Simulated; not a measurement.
Geometry (Å), basis def2-TZVPP:
```xyz
2

Zn     0.00000     0.00000    -0.41611
F      0.00000     0.00000     1.38705
```

Output of a run of the program:

```
WARN dft: RAYON_NUM_THREADS=1 ignored (pool sized by the plan → 1); use --threads N
Functional definition: PBE
integrals: 0.06 GiB planned
662 factors; integrals over basis functions are off by at most 1.2e-3 eV
mean field: 0.24 GiB planned
mean field evaluation 1: about -51122.9673 eV, gradient 4.4e1 eV
mean field evaluation 2: about -51122.9641 eV, gradient 4.4e1 eV
mean field evaluation 4: about -51125.9593 eV, gradient 3.3e1 eV
mean field evaluation 8: about -51127.8996 eV, gradient 1.6e-1 eV
mean field evaluation 16: about -51127.8988 eV, gradient 5.3e-5 eV
mean field -51127.89876445 eV, -1878.9156238592 hartree, gradient 8.1e-6 eV, S^2 0.751785; 0 other end points of the search recorded, 0 dependent functions left out
10 core orbitals not correlated
reference -51082.31348316 eV, -1877.2403956704 hartree; 10, 9 occupied and 75, 76 virtual orbitals, 662 factors
Total energy: -51109.01075421 eV, -1878.2215022855 hartree
```

**Question.** Write an input that produces this run.

**Answer.** This is not unique; one that fits is 
Input:
```yaml
crystal:
  periodic: [false, false, false]
  atoms:
    - {symbol: Zn, position_ang: [-0.00000000, -0.00000000, -0.41611361]}
    - {symbol: F, position_ang: [0.00000000, 0.00000000, 1.38704536]}
basis:
  gaussian:
    orbitals: def2-TZVPP
hamiltonian:
  xc: pbe
magnetization: {spin_polarized: true, initial_magnetization: 1}
correlation: {method: rpa, electrons: outside_noble_gas}
```
